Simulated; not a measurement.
Valence configurations of U I (all share [Rn]). Calculated with a radial shooting solver on a logarithmic mesh with Libxc functionals: Dirac Kohn-Sham, PBEsol, spin-unpolarised, spherical densities, finite nucleus; open shells fill j = l - 1/2 first; Fermi nuclear charge, rms radius 5.8571 fm. Energies are relative to 5f3 6d1 7s2; eigenvalues in eV.

5f3 6d1 7s2: E (eV) 0.000; e(5f5/2) -3.403; e(6d3/2) -2.550; e(7s1/2) -4.198
5f3 6d1 7p2: E (eV) 5.480; e(5f5/2) -5.324; e(6d3/2) -4.023; e(7p1/2) -2.485
5f3 6d1.5 7s1.5: E (eV) 0.848; e(5f5/2) -2.913; e(6d3/2) -2.256; e(7s1/2) -3.999
5f4 6d1 7s1: E (eV) 2.124; e(5f5/2) -0.325; e(6d3/2) -1.461; e(7s1/2) -3.556
5f2 6d2 7s2: E (eV) 1.914; e(5f5/2) -6.357; e(6d3/2) -3.330; e(7s1/2) -4.526
5f4 7s2: E (eV) 0.074; e(5f5/2) -0.923; e(7s1/2) -3.829
5f3 6d1 7s1 7p1: E (eV) 2.695; e(5f5/2) -4.398; e(6d3/2) -3.323; e(7p1/2) -2.056; e(7s1/2) -4.796
5f2.5 6d1.5 7s2: E (eV) 0.685; e(5f5/2) -4.840; e(6d3/2) -2.939; e(7s1/2) -4.370
5f2 6d1.5 7s1.5 7p1: E (eV) 4.355; e(5f5/2) -7.983; e(6d3/2) -4.494; e(7p1/2) -2.302; e(7s1/2) -5.355
5f4 6d0.5 7s1.5: E (eV) 1.087; e(5f5/2) -0.592; e(6d3/2) -1.627; e(7s1/2) -3.678

NIST lists [Rn] 5f3 6d1 7s2 as the ground configuration; this level of theory agrees among the configurations tried. The energies are those of spherical spin-averaged densities, not of single terms.

Cost: 10 timed runs behind this needed 0.18 to 0.27 s of wall time each (median 0.18 s), on one thread (processor not recorded).
